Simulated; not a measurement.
All-electron atom: the hafnium ion Hf+ in [Kr] 4d10 4f14 5s2 5p5.5 5d1 6s2 6d0.5 (fractional occupations, a model configuration).

Calculated with a radial shooting solver on a logarithmic mesh with Libxc functionals: Dirac Kohn-Sham, OLYP, spin-unpolarised, spherical densities, finite nucleus; open shells are shared between the two j in proportion to 2j + 1; Fermi nuclear charge, rms radius 5.347 fm.

Energy parts (eV):
part                       energy
total                  -410892.48
kinetic                 459428.14
electron-nucleus      -1022131.97
Hartree                 160378.59
exchange-correlation     -8567.23

Orbitals (lengths in bohr, moments of r in powers of bohr; <r^-3> diverges for s and p1/2; r(90%) holds 90 % of the orbital's charge):
orbital     occ.  eigenvalue (eV)  r(90%)    <r^-3>   <1/r>  small-component weight
1s1/2          2        -65187.37  0.0345         -   83.76                7.33e-02
2s1/2          2        -11160.01   0.125         -   20.31                1.65e-02
2p1/2          2        -10662.13   0.110         -   20.28                1.66e-02
2p3/2          4        -9470.595   0.120     14850   17.23                1.51e-02
3s1/2          2        -2554.595   0.306         -   7.451                5.41e-03
3p1/2          2        -2333.416   0.298         -   7.369                5.36e-03
3p3/2          4        -2077.922   0.318      3321   6.582                4.92e-03
3d3/2          4        -1703.185   0.290     572.2   6.475                4.81e-03
3d5/2          6        -1647.372   0.296     491.2   6.287                4.68e-03
4s1/2          2        -526.1828   0.673         -   3.125                1.77e-03
4p1/2          2        -435.4726   0.691         -   3.015                1.68e-03
4p3/2          4        -376.9501   0.738     760.5   2.740                1.51e-03
4d3/2          4        -227.7369   0.794     113.7   2.522                1.32e-03
4d5/2          6        -217.0037   0.811     95.64   2.455                1.27e-03
5s1/2          2         -81.1018    1.62         -   1.191                3.78e-04
5p1/2    1.83333         -55.0565    1.82         -   1.064                3.08e-04
5p3/2    3.66667         -46.9462    1.97     103.7  0.9706                2.66e-04
4f5/2          6         -32.5898    1.12     16.17   1.945                8.52e-04
4f7/2          8         -30.8238    1.14     15.40   1.915                8.31e-04
5d3/2        0.4         -14.1608    3.08     7.375  0.6561                1.24e-04
6s1/2          2         -13.5994    4.31         -  0.4256                5.80e-05
5d5/2        0.6         -13.4864    3.17     6.047  0.6356                1.17e-04
6p1/2          0          -8.7434    5.33         -  0.3467                3.90e-05
6p3/2          0          -7.9113    5.72     10.81  0.3219                3.44e-05
7s1/2          0          -4.0950    10.2         -  0.1781                1.27e-05
6d3/2        0.2          -3.1617    10.5    0.6113  0.1839                1.30e-05
6d5/2        0.3          -3.1048    10.7    0.5195  0.1804                1.26e-05
5f5/2          0          -1.7232    15.5  0.008022  0.1120                2.98e-06
5f7/2          0          -1.7225    15.5  0.008230  0.1119                2.99e-06

The highest occupied level is 6d5/2 at -3.105 eV. The configuration is held as typed, so some empty levels lie below it. The electron density at the nucleus is 1.209e+06 e/bohr^3. Summed over all electrons, <r^2> = 81.34 bohr^2, which gives a Langevin (diamagnetic) susceptibility term of -64.4 x 10^-6 cm^3/mol. The density falls to 0.001 e/bohr^3 at r = 4.60 bohr.

Timing: the calculation behind this took 0.21 s of wall time on one thread (processor not recorded).
